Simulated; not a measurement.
The numbers below are computed, except where a source is named.
Correlation energies from several functionals, in hartree. Species: Rf2+ [Rn] 5f14 7s2; S4+ [Ne] 3s2. Code: a radial shooting solver on a logarithmic mesh with Libxc functionals. Model: non-relativistic Kohn-Sham, r2SCAN, spin-polarised, spherical densities, point nucleus; meta-GGA in the generalised Kohn-Sham scheme. Every spin shell is full or empty, so the densities are truly spherical. Functionals are evaluated on that one density, not self-consistently.

[
 {"functional": "PW92", "Rf2+": "-11.119", "S4+": "-1.0300"},
 {"functional": "VWN5", "Rf2+": "-11.162", "S4+": "-1.0349"},
 {"functional": "PZ", "Rf2+": "-11.134", "S4+": "-1.0281"},
 {"functional": "Wigner", "Rf2+": "-5.5503", "S4+": "-0.63344"},
 {"functional": "PBE", "Rf2+": "-6.6952", "S4+": "-0.44894"},
 {"functional": "PBEsol", "Rf2+": "-7.4496", "S4+": "-0.53354"},
 {"functional": "LYP", "Rf2+": "-5.7068", "S4+": "-0.52038"},
 {"functional": "P86", "Rf2+": "-7.4956", "S4+": "-0.51995"},
 {"functional": "PW91", "Rf2+": "-7.1619", "S4+": "-0.50197"},
 {"functional": "TPSS", "Rf2+": "-6.6928", "S4+": "-0.45370"},
 {"functional": "revTPSS", "Rf2+": "-6.7401", "S4+": "-0.46503"},
 {"functional": "SCAN", "Rf2+": "-6.7647", "S4+": "-0.45459"},
 {"functional": "Tao-Mo", "Rf2+": "-6.5774", "S4+": "-0.40952"}
]

Of two timed runs behind this, the shorter needed 0.18 s of wall time and the longer 0.51 s, on one thread (processor not recorded).
